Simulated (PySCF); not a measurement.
Isomers of C4H8Se. The calculation used PBE0-D3(BJ)/def2-SVP geometry optimisation, gas phase in PySCF 2.14.0. One conformer each; no zero-point energy, no entropy. No frequencies were run at this level. Point groups hold within 0.08 Å.

Question: Rank from lowest to highest electronic energy at this level (kcal/mol).
A. `[CH3:1][CH:2]([CH3:3])[CH:4]=[Se:5]` with C1–C2–C4–Se5 -119°
B. `[CH2:1]=[CH:2][C@H:3]([CH3:4])[SeH:5]` with C1–C2–C3–C4 -121°, C2–C3–Se5–H 67°
C. `[CH2:1]=[CH:2][Se:3][CH2:4][CH3:5]` with C1–C2–Se3–C4 -4°, C2–Se3–C4–C5 -77°
D. `[CH2:1]=[CH:2][CH2:3][Se:4][CH3:5]` with C1–C2–C3–Se4 -111°, C2–C3–Se4–C5 65°

Answer: A (0.0), B (1.6), D (2.7), C (3.3).

As drawn, the highest has a C=C bond outside aromatic rings, which the lowest lacks. Neighbours under 2.5 kcal/mol apart (CC(C)C=[Se] and C=C[C@H](C)[SeH]; C=C[C@H](C)[SeH] and C=CC[Se]C; C=CC[Se]C and C=C[Se]CC) can change places with a better method, another conformer or zero-point energy.

```
          SMILES       E (Eh)  E rel (kcal/mol)  dipole (D)  point group     A, B, C (MHz)
     CC(C)C=[Se]  -2557.89323               0.0        2.39           Cs  7557, 1387, 1243
C=C[C@H](C)[SeH]  -2557.89069               1.6        1.36           C1  4875, 1858, 1447
       C=CC[Se]C  -2557.88897               2.7        1.19           C1  6027, 1904, 1571
       C=C[Se]CC  -2557.88791               3.3        1.15           C1  3548, 2991, 1784
```

Cost: 4 timed runs behind this (PBE0-D3(BJ)/def2-SVP geometry optimisation; inputs of 13 atoms) took 23 to 57 s of wall time each, on one thread of various AMD EPYC and Arm Neoverse processors (where recorded). Some hosts were shared with other jobs.
